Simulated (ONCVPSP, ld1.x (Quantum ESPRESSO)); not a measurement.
**Hardness and transferability of assorted potentials**

Generated with ld1.x 7.5 (TM, RRKJ, ultrasoft, PAW), atompaw 4.2 or ONCVPSP 4.0.1. The cutoff is in Ry: for ld1.x and atompaw files where the sum of valence levels is converged to 10 mRy in a Bessel basis, for ONCV files where the hardest occupied wave has 1 mHa per electron of residual kinetic energy. The error is the largest all-electron minus pseudo excitation energy over each file’s own test configurations (ionisations up to +4, promotions, holes and added fractions of an electron), all of which were solved. The labels leave out finer settings (local radius, basis sizes, second energies), which also bear on the numbers. Spin-polarised tests are not counted. The rows are a selection from randomly drawn settings: files with unsolved tests, undetermined cutoffs or missed reference levels are left out.

A true bound ghost makes a file unfit for plane-wave use even where its test errors are small: the radial tests pick states by their node count and pass the ghost by.

```tsv
element	potential	cutoff (Ry)	largest error (meV)	bound ghosts
S	ONCV, LDA (Perdew-Wang 92), scalar-relativistic, rc 1.45/1.70 (sp), local smoothed, core correction yes, reference 3s2 3p4, qcut 4.3/4.4, projectors 2/2	49	+47	none
Sc	ONCV, PBE, fully relativistic, rc 1.55/2.35/2.45 (spd), local smoothed, core correction yes, reference 3s2 3p6 3d1 4s1.5 4p0.5, qcut 8.2/5.6/5.6, projectors 2/2/1	45	-7.0	none
Fe	TM, LDA (PZ), scalar-relativistic, rc 2.10/2.85/1.90 (spd), local s, core correction no, reference 3d6 4s2 4p0	80	-205	none
Ce	ONCV, PBE, scalar-relativistic, rc 2.85/2.35/3.80/0.90 (spdf), local f, core correction no, reference 4f1 5s2 5p6 5d1 6s1.5, qcut 5.3/5.6/4.1/13.2, projectors 2/2/2/0	510	-211	s, p, d
Lu	ONCV, PBE, scalar-relativistic, rc 2.00/1.95/3.40/1.05 (spdf), local smoothed, core correction yes, reference 4f14 5s2 5p6 5d1 6s1.5 6p0.5, qcut 7.3/5.5/4.6/19.3, projectors 2/2/2/3	279	-13	none
Au	ONCV, LDA (Perdew-Wang 92), scalar-relativistic, rc 1.45/1.75/2.20/2.05 (spdf), local smoothed, core correction no, reference 5s2 5p6 5d10 6s0.5, qcut 10.4/7.4/6.8/5.4, projectors 2/2/2/3	69	+15	none
```

Fill in the row for O: ONCV, PBE, scalar-relativistic, rc 0.40/1.10 (sp), local smoothed, core correction no, reference 1s2 2s1.75 2p4.25, qcut 38.5/10.4, projectors 2/2.

cutoff 972 Ry, largest error +79 meV, bound ghosts: none.

Fill in the row for Pu: TM, PBE, scalar-relativistic, rc 1.50/2.55/0.85/1.20 (spdf), local s, core correction no, reference 5d10 5f5 6s2 6p6 6d0 7s0 7p0.

cutoff 180 Ry, largest error -735 meV, bound ghosts: none.

Timing: 8 timed runs behind this needed 2.1 to 14 s of wall time each (median 4.5 s), on one thread (processor not recorded).
